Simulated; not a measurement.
Input:

Input:
```yaml
crystal:
  periodic: [false, false, false]
  atoms:
    - {symbol: O, position_ang: [-1.05752451, -0.01592736, -0.05367498]}
    - {symbol: H, position_ang: [-1.26037887, 0.85551842, 0.34715648]}
    - {symbol: H, position_ang: [-1.15319404, -0.67761238, 0.66373553]}
    - {symbol: O, position_ang: [1.05733295, -0.02561551, 0.05369969]}
    - {symbol: H, position_ang: [1.26821314, 0.84344485, -0.34816737]}
    - {symbol: H, position_ang: [1.14689228, -0.68900791, -0.66292238]}
basis:
  gaussian:
    orbitals: def2-TZVPD
hamiltonian:
  xc: {name: wB97X-V}
total_charge: 2
magnetization: {spin_polarized: true, initial_magnetization: 2}
```

What final total energy does it print?

-151.74800 Eh (wB97X-V/def2-TZVPD). The basis has 116 functions.

This state (charge 2, triplet) is run at the relaxed geometry of the species with charge 1 and multiplicity 2.
